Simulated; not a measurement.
Reactions of H6OSi2, SMILES `O[SiH2][SiH3]`.

Isolated molecules relaxed with PBE0-D4/def2-TZVP; ΔE leaves out vibrations. CCSD(T)/CBS is the MP2 limit (def2-TZVPP, def2-QZVPP) plus CCSD(T) − MP2 in def2-TZVPP, frozen cores. This one scheme is used for every species. Functionals use def2-TZVPP. B3LYP here is the variant with VWN-RPA as its local correlation; programs differ in this. Open shells (•) are unrestricted, without spin–orbit coupling. Elements past krypton have def2 core potentials. For Te outer-core shells are correlated without core-valence functions, which leaves a few kJ/mol of doubt a bond. One conformer a species, not always the lowest.

```json
{"reaction": "`O[SiH2][SiH3]` + `[SiH3]P` → `O[SiH2]P[SiH3]` + SiH₄", "CCSD(T)/CBS(def2) (kcal/mol)": "-9.8"}
{"reaction": "`O[SiH2][SiH3]` + `N[SiH](O)Cl` → `O[SiH2]N[SiH](O)Cl` + SiH₄", "CCSD(T)/CBS(def2) (kcal/mol)": "-19.7"}
{"reaction": "`O[SiH2][SiH3]` + H₂Te → `O[SiH2][TeH]` + SiH₄", "CCSD(T)/CBS(def2) (kcal/mol)": "-18.0"}
{"reaction": "`O[SiH2][SiH3]` → `[SiH3]`• + `O[SiH2]`•", "CCSD(T)/CBS(def2) (kcal/mol)": "79.2"}
{"reaction": "`O[SiH2][SiH3]` + `F[C](F)F`• → `O[SiH][SiH3]`• + `FC(F)F`", "CCSD(T)/CBS(def2) (kcal/mol)": "?"}
{"reaction": "`O[SiH2][SiH3]` + `[OH]`• → `O[SiH][SiH3]`• + H₂O", "CCSD(T)/CBS(def2) (kcal/mol)": "?"}
{"reaction": "`O[SiH2][SiH3]` + `BC=C` → `BC(=C)[SiH2][SiH3]` + H₂O", "CCSD(T)/CBS(def2) (kcal/mol)": "17.8"}
{"reaction": "`O[SiH2][SiH3]` + `NBS` → `NB(S)[SiH2][SiH3]` + H₂O", "CCSD(T)/CBS(def2) (kcal/mol)": "20.0"}
{"reaction": "`O[SiH2][SiH3]` + `BS` → `BS[SiH3]` + `O[SiH3]`", "CCSD(T)/CBS(def2) (kcal/mol)": "-13.2"}
{"reaction": "`O[SiH2][SiH3]` + `OBCO` → `OCBO[SiH3]` + `O[SiH3]`", "CCSD(T)/CBS(def2) (kcal/mol)": "?"}
```

**Question.** Fill in the missing values. (Best estimate.)

**Answer.** Computed: `O[SiH2][SiH3]` + `F[C](F)F`• → `O[SiH][SiH3]`• + `FC(F)F`: -19.9 kcal/mol; `O[SiH2][SiH3]` + `[OH]`• → `O[SiH][SiH3]`• + H₂O: -32.0 kcal/mol; `O[SiH2][SiH3]` + `OBCO` → `OCBO[SiH3]` + `O[SiH3]`: -19.5 kcal/mol.

Largest T1 diagnostic: 0.016, for `O[SiH][SiH3]`•.

Wall times of runs on species here (2 to 14 atoms): PBE0-D4/def2-TZVPP single point (24 runs), 0.2 to 5.5 s each on 2 to 4 threads, plus one NVIDIA H100 GPU for one of the runs; MP2/def2-QZVPP single point (15 runs), 4 to 57 s each on 2 to 4 threads, plus one NVIDIA H100 GPU for one of the runs; CCSD(T)/def2-TZVPP single point (24 runs), 0.3 s to 17 min each on 2 to 4 threads, plus one NVIDIA H100 GPU for 2 of the runs; PBE0-D4/def2-TZVP vibrational analysis (19 runs), 0.8 s to 2.2 min each on 2 to 4 threads. They ran on various AMD EPYC, Arm Neoverse and Intel Xeon processors (where recorded). Some hosts and some GPUs were shared with other jobs. The program was a development build.
